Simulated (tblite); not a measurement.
Species: C8H8N (doublet state).
Geometry (GFN2-xTB, Å), atoms numbered from 1 in this order:
```
atom  x, y, z in Å
C1    -2.4378    0.7027    0.3314
C2    -1.5390   -0.3024    0.0432
C3    -1.9298   -1.5296   -0.4504
C4    -0.0924   -0.0847    0.2776
C5     0.5050    1.1616    0.0886
C6     1.8616    1.2952    0.3256
C7     2.5817    0.1877    0.7456
C8     1.9001   -1.0113    0.8903
N9     0.6088   -1.1474    0.6613
H10   -2.1306    1.6395    0.7576
H11   -3.4907    0.5527    0.1740
H12   -1.2029   -2.2962   -0.6399
H13   -2.9654   -1.7442   -0.6441
H14   -0.0788    2.0012   -0.2556
H15    2.3506    2.2485    0.1819
H16    3.6397    0.2505    0.9477
H17    2.4128   -1.9119    1.2049
```

Computed with GFN2-xTB (tblite): harmonic, unscaled wavenumbers at the GFN2-xTB geometry, gas phase. This tight-binding method is rough: wavenumbers can miss measured ones by several per cent, in bad cases by 10 to 20. One conformer, not necessarily the lowest. Open shells enter through the occupations alone, without spin polarisation, and single modes of such species can be off by tens of per cent.

Harmonic wavenumbers (cm⁻¹): 61.5, 127.5, 194.4, 326.9, 343.9, 372.6, 483.2, 501.7, 511.9, 524.8, 580.2, 604.3, 716.6, 756.8, 764.8, 771.7, 777.5, 891.9, 917.4, 935.2, 942.1, 1001.3, 1022.3, 1095.7, 1123.1, 1163.8, 1176.6, 1247.6, 1284.3, 1347.7, 1364.8, 1408.0, 1438.5, 1456.7, 1479.0, 1562.8, 1582.0, 3048.0, 3066.6, 3091.6, 3094.7, 3119.1, 3122.9, 3157.0, 3171.1.

A = 3835, B = 1290, C = 1005 MHz; mass 118.066 u (most abundant isotopes); point group C1, symmetry number 1; spin multiplicity 2.

**Question.** What is the zero-point energy?

**Answer.** ½Σν̃ = 28866 cm⁻¹ = 82.53 kcal/mol.

**Question.** Give the ideal-gas entropy at 400 K and 1 bar in the rigid-rotor, harmonic-oscillator model (classical rotation).

**Answer.** Translation 41.70, rotation 29.44, vibration 27.98, spin (R ln 2) 1.38: S = 100.5 cal/(mol K).

**Question.** And Cp and H(400 K) − H(0)?

**Answer.** Cp = 43.87 cal/(mol K), of which vibrations give 35.92 (their classical limit is 45 R = 89.4); H(400 K) − H(0) = 9.64 kcal/mol without the zero-point energy, 6.46 from vibrations.

**Question.** Blend soft modes into free rotors: weight 1/[1 + (100 cm⁻¹/ν̃)⁴] for the oscillator and the rest for a rotor with moment μB/(μ + B), μ = h/(8π²ν), B = 10⁻⁴⁴ kg m². What vibrational entropy results?

**Answer.** 26.61 cal/(mol K) in place of 27.98, which changes −T·S at 400 K by +0.55 kcal/mol.

**Question.** How do the functions run with temperature in this model?

**Answer.** 
```tsv
T (K)	S (cal/(mol K))	Cp (cal/(mol K))	H − H(0) (kcal/mol)	G − H(0) (kcal/mol)	ln q(vib)
50	57.4	10.5	0.45	-2.42	0.22
100	65.6	13.8	1.05	-5.51	0.79
298.15	89.1	33.8	5.67	-20.90	3.96
373.15	97.5	41.4	8.49	-27.90	5.42
500	111.2	52.0	14.45	-41.15	8.03
750	135.2	66.0	29.35	-72.03	13.33
1000	155.4	74.6	47.01	-108.43	18.41
```

q(vib) and H(0) count from the zero-point level.

**Question.** Which modes carry the vibrational entropy at 400 K?

**Answer.** 61.5 cm⁻¹: 4.99; 127.5 cm⁻¹: 3.55; 194.4 cm⁻¹: 2.74; 326.9 cm⁻¹: 1.78; 343.9 cm⁻¹: 1.69; 372.6 cm⁻¹: 1.55 cal/(mol K); the other 39 give 11.69 together.

**Question.** What must be added to the electronic energy to get the Gibbs energy at 400 K and 1 bar?

**Answer.** ZPE + [H(400 K) − H(0)] − T·S = 82.53 + 9.64 − 40.20 = 51.97 kcal/mol.

Hindered rotation and anharmonicity are outside this model. Other conformers, if any are populated, would add a mixing term that is left out. The structure is chiral; the term R ln 2 for an equal mix with its mirror image is left out.

On one thread of an Arm Neoverse V2, no GPU, shared host with 96 logical CPUs at a one-minute load of 91, this took 0.5 s wall. The figure is for the frequency step alone.
